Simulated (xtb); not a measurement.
The aim was a calculation of C$_{2}$H$_{5}$O (SMILES C1C[OH+]1), charge +1, singlet, geometry from GFN2-xTB, atoms displaced at random by about 0.06 Å a coordinate with GFN2-xTB run with xtb 6.7.1.

xtb was given this input:
```
$ xtb mol.xyz --gfn 2 --chrg 1 --uhf 0 --ohess --alpb acetonitrrile --json

# file mol.xyz
8

C     -0.14843948     0.73014379    -0.55991250
O      0.17341612     0.02462265     0.74525328
C      0.02494918    -0.73896700    -0.45054667
H      0.78446312     1.24364915    -0.64087988
H     -0.94354229     1.31300463    -0.57183045
H     -0.99385633    -1.43666943    -0.44881793
H      0.87467515    -1.20656183    -0.72907621
H     -0.69167004    -0.03654759     1.43038038
```

Output, abridged:

```
   ID    Z sym.   atoms
    1    6 C      1, 3
    2    8 O      2
    3    1 H      4-8

           -------------------------------------------------
          |                Calculation Setup                |
           -------------------------------------------------

########################################################################
[ERROR] Program stopped due to fatal error
-2- Could not setup defaults
-1- solv_model_loadInternalParam: solvent: 'acetonitrrile' is not parametrized
########################################################################
```

Problem. Diagnose this run.

Solution. The solvent name is misspelt. The program stops before any SCF cycle: `-1- solv_model_loadInternalParam: solvent: 'acetonitrrile' is not parametrized`. Mend: a solvent from the ALPB list, or none as in the mended run.
```diff
-$ xtb mol.xyz --gfn 2 --chrg 1 --uhf 0 --ohess --alpb acetonitrrile --json
+$ xtb mol.xyz --gfn 2 --chrg 1 --uhf 0 --ohess --json
```
The mended run converges to -10.37596 Eh.
